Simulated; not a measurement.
Gas-phase electronic energies from the program, PBE0-D4/def2-TZVP geometries. CBS: MP2 limit from def2 TZ/QZ plus the TZ coupled-cluster correction, frozen cores. This one scheme is used for every species. One conformer a species, not always the lowest.

`BC=O` + `OC(F)(F)F` → `O=COC(F)(F)F` + BH₃  (substitution at a C–B bond)

`BC=O`:

Cartesian coordinates in Å:
```
B 0.749 -0.066 0.070
C -0.730 0.260 -0.193
O -1.198 -0.697 0.405
H 1.307 -0.815 -0.671
H 1.243 0.314 1.086
H -1.371 1.005 -0.695
```

`OC(F)(F)F`:

Cartesian coordinates in Å:
```
O -0.029 -0.744 0.797
C 0.167 0.225 -0.108
F 0.236 -0.254 -1.358
F 1.302 0.837 0.171
F -0.820 1.132 -0.102
H -0.856 -1.197 0.600
```

`O=COC(F)(F)F`:

Z-matrix (Å, degrees):
```
C
F 1 1.321
F 1 1.322 2 108.8
O 1 1.376 2 106.5 3 120.6
F 1 1.322 2 108.8 3 -118.7
C 4 1.368 1 119.2 2 180.0
O 6 1.183 4 126.1 1 -0.0
H 6 1.097 4 107.2 1 180.0
```

BH₃:

Z-matrix (Å, degrees):
```
B
H 1 1.193
H 1 1.193 2 120.0
H 1 1.193 2 120.0 3 180.0
```

```tsv
species	CCSD(T)/CBS(def2) energy (Eh)
`BC=O`	-139.76288
`OC(F)(F)F`	-413.21409
`O=COC(F)(F)F`	-526.42431
BH₃	-26.55200
```

Task: Work out ΔE.

Result: ΔE = (-526.42431) + (-26.55200) − (-139.76288) − (-413.21409) = 0.00066 Eh = +1.7 kJ/mol.

Largest T1 diagnostic among the species: 0.021, so the coupled-cluster value is less sure than usual.

In def2-TZVPP, CCSD(T) changes the Hartree–Fock value by +22.7 kJ/mol (the triples alone add +2.3 kJ/mol) and MP2 changes it by +22.3 kJ/mol. From PBE to PBE0 (25 % exact exchange), in def2-TZVPP and without D4, ΔE moves by −8.9 kJ/mol. Leaving LDA and LC-ωPBE aside and taking each functional with its dispersion term where it has one, the values, not all of them listed here, spread over 21.5 kJ/mol, from BHLYP-D4 to PBE-D4.

Wall times of runs on species here (4 to 8 atoms): PBE-D4/def2-TZVPP single point (4 runs), 0.65 to 1.4 s each; PBE0-D4/def2-TZVPP single point (4 runs), 0.45 to 1.6 s each; BHLYP-D4/def2-TZVPP single point (4 runs), 0.4 to 1.8 s each; PBE0-D4/def2-TZVP relaxation (4 runs), 2 to 17 s each; CCSD(T)/def2-TZVPP single point (4 runs), 0.85 to 75 s each; PBE0-D4/def2-TZVP vibrational analysis (4 runs), 3.5 to 60 s each. They ran on 2 to 4 threads of AMD EPYC 9R45 or Arm Neoverse V1 (where recorded). Some hosts were shared, so the times are rough. The program was a development build.
